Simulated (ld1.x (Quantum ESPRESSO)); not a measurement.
An odd input for ld1.x (Quantum ESPRESSO) 7.5 (uranium (U))

Command:

```bash
ld1.x < U.in > U.out
```

Input:

```
&input
   title='U', zed=92., rel=1, dft='LDA+U', iswitch=3,
   config='[Rn] 5f3 6d1 7s1 7p0',
   nld=4, rlderiv=3.95, eminld=-6.0, emaxld=5.0, deld=0.02
 /
 &inputp
   pseudotype=3, lpaw=.true., tm=.true., lloc=-1, rcloc=1.85,
   nlcc=.true.,
   which_augfun='BESSEL', rmatch_augfun=0.95,
   file_pseudopw='U.UPF', file_wfcaegen='ae.wfc', file_wfcncgen='nc.wfc', file_beta='beta', file_chi='chi', file_wfcusgen='us.wfc'
 /
8
6S  1  0   2.00   0.00  1.85  2.05  0.0
7S  2  0   1.00   0.00  1.85  2.05  0.0
6P  2  1   6.00   0.00  3.00  3.65  0.0
7P  3  1   0.00   0.00  3.00  3.65  0.0
6D  3  2   1.00   0.00  2.25  2.85  0.0
6D  3  2   0.00   1.20  2.25  2.85  0.0
5F  4  3   3.00   0.00  1.10  1.45  0.0
5F  4  3   0.00  -0.05  1.10  1.45  0.0
 &test
   configts(1)='5f3 6s2 6p6 6d1 7s1 7p0'
 /
```

This is an input that runs to its end, with one change: functional typed as LDA+U.

How does the run end?

The program refuses the input: "set_dft_from_name: LDA+U: unrecognized dft".

```
Program LD1 v.7.5

 %%%%%%%%%%%%%%%%%%%%%%%%%%%%%%%%%%%%%%%%%%%%%%%%%%%%%%%%%%%%%%%%%%%%%%%%%%%%%%
     Error in routine set_dft_from_name (1):
     LDA+U: unrecognized dft
 %%%%%%%%%%%%%%%%%%%%%%%%%%%%%%%%%%%%%%%%%%%%%%%%%%%%%%%%%%%%%%%%%%%%%%%%%%%%%%

     stopping ...
```
